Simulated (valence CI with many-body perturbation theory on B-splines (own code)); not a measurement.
**Ladder of approximations for Fr4+**

Computed by valence CI with perturbative core correlation (CI+MBPT): five valence electrons over a frozen Dirac-Fock core [Xe] 4f14 5d10, a basis of 9 s, 9 p, 8 d, 6 f, 3 g, 1 h functions for each j, with the one-electron correlation potential Σ1, the two-electron term Σ2, the three-electron term Σ3, Breit, model QED; selected CI, second order for the rest, scaled by the run's own slope (own B-spline code, finite nucleus).

No measured levels were compared; by estimate levels hold to about 250 cm⁻¹ or 0.2 % of their energy and the worst to 1 %, as in measured heavy ions of charge 2 to 7; those with d or f electrons hold less well. Core correlation moves these levels by up to 11000 cm⁻¹, and in measured spectra 5 to 20 % of such shifts remained as error; rates that hang on mixing are uncertain with them. Among the levels kept, up to 590 cm⁻¹ of a level comes from second order outside the variational space, and about a tenth of that is noise between levels of different J, which matters for small intervals.

Each rung adds one term. CI alone is the Dirac-Coulomb CI over the frozen core; QED comes last and gives the full result, which names the levels. Energies are above (6s^2 6p1/2^2 6p3/2) J=3/2 on the same rung, in cm⁻¹. A blank means that the level has no clear partner on that rung.

Levels are named by their leading jj configuration (3d3/2^4 stands for four electrons in 3d with j = 3/2), which in mixed levels can hold well under half, so a name can repeat and another be missing. Letters in brackets count levels of one name in rising energy.

```
                             Level  CI alone     Σ1     Σ2    Σ3  Breit   QED    Full
        (6s^2 6p1/2 6p3/2^2) J=3/2     35735  +1979   +781  +300   -472   +32   38356
        (6s^2 6p1/2 6p3/2^2) J=5/2     43272  +2132   +399  +370   -481   +31   45723
        (6s^2 6p1/2 6p3/2^2) J=1/2     54636  +2304    +20   +61   -479   +29   56570
              (6s^2 6p3/2^3) J=3/2     91353  +4340  +1060  +279   -966   +58   96123
        (6s^2 6p1/2^2 6d3/2) J=3/2    133940  +5727   +422  +288   -173   -91  140114
        (6s 6p1/2^2 6p3/2^2) J=5/2    135285  +5012  +2981  +253   -232  -397  142901
        (6s^2 6p1/2^2 6d5/2) J=5/2    150476  +6055   -238  +297   -264  -228  156098
        (5f5/2 6s^2 6p1/2^2) J=5/2    163148  +2239  -5672  -343   -566  -129  158677
           (6s^2 6p1/2^2 7s) J=1/2    155788  +6100  -1100  -189    -95   +50  160554
        (5f7/2 6s^2 6p1/2^2) J=7/2    167269  +2810  -5598  -361   -632  -118  163371
        (6s 6p1/2^2 6p3/2^2) J=3/2    158355  +5915  +1627  +294   -372  -441  165378
        (6s 6p1/2^2 6p3/2^2) J=1/2    160781  +6361   +711   +99   -290  -411  167251
(6s^2 6p1/2 6p3/2 6d3/2) J=5/2 [a]    172111  +7856   +912  +618   -659   -34  180804
(6s^2 6p1/2 6p3/2 6d3/2) J=3/2 [a]    172775                +545   -637   -89  181362
(6s^2 6p1/2 6p3/2 6d3/2) J=1/2 [a]    173304  +7819   +780  +574   -653   -45  181779
(6s^2 6p1/2 6p3/2 6d5/2) J=3/2 [a]    173543                +473   -700  -245  183116
(6s^2 6p1/2 6p3/2 6d5/2) J=7/2 [a]    176282  +8135   +772  +573   -717   -15  185029
    (6s^2 6p1/2 6p3/2 6d3/2) J=7/2    178384  +8101   +582  +614   -693   -22  186965
(6s^2 6p1/2 6p3/2 6d5/2) J=5/2 [a]    179668  +7800  +1551  +501   -716  -129  188675
```

The middle columns are the shifts that each term adds.

Task: How does the ionisation energy move along the ladder, and which term matters most?

Result: CI alone 50.264, + Σ1 51.450, + Σ2 51.059, + Σ3 51.027, + Breit 51.012, + QED 51.014 eV. The largest step is Σ1, 1.186 eV. NIST lists 50 ± 1.9 eV (theoretical).

Run time: the run behind this took 14 min on one thread of Intel Xeon at 2.3 GHz. The host was shared with other jobs.
